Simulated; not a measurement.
C2H5ClO2Si can be A, `O/C=C(\O)[SiH2]Cl`, or B, `CC(=O)O[SiH2]Cl`.

Program: an electronic-structure code. Geometries: PBE0-D4/def2-TZVP. ΔE: electronic, gas phase. CBS: MP2 limit from def2 TZ/QZ plus the TZ coupled-cluster correction, frozen cores. Functionals use def2-TZVPP. B3LYP here is the variant with VWN-RPA as its local correlation; programs differ in this. One conformer a species, not always the lowest.

**Question.** Which isomer does CCSD(T)/CBS put lower? Give the gap. (An estimate is asked.)

**Answer.** Computed: B, by 51.3 kcal/mol.

**Question.** Give E(B) − E(A) in kcal/mol with HF/def2-TZVPP, ωB97M-V, MP2/def2-TZVPP, CCSD/def2-TZVPP, B3LYP, PBE0-D4, r2SCAN-D4. (An estimate is asked.)

**Answer.** The calculation gave: HF/def2-TZVPP -59.3, ωB97M-V -52.5, MP2/def2-TZVPP -53.9, CCSD/def2-TZVPP -53.6, B3LYP -51.8, PBE0-D4 -49.9, r2SCAN-D4 -52.3. None reverses the order clearly.

Largest T1 diagnostic: 0.014.

From PBE to PBE0 (25 % exact exchange), in def2-TZVPP and without D4, E(B) − E(A) moves by −1.9 kcal/mol. In def2-TZVPP, CCSD(T) changes the Hartree–Fock value by +6.5 kcal/mol (the triples alone add +0.8 kcal/mol) and MP2 changes it by +5.5 kcal/mol.

Wall-clock times of runs on species here (11 atoms): PBE0-D4/def2-TZVPP single point (2 runs), 4.1 to 4.2 s each; CCSD(T)/def2-TZVPP single point (2 runs), 5.2 to 5.4 min each. They ran on 4 threads of Arm Neoverse V1 or Arm Neoverse V2. The hosts were shared, and the program was a development build.
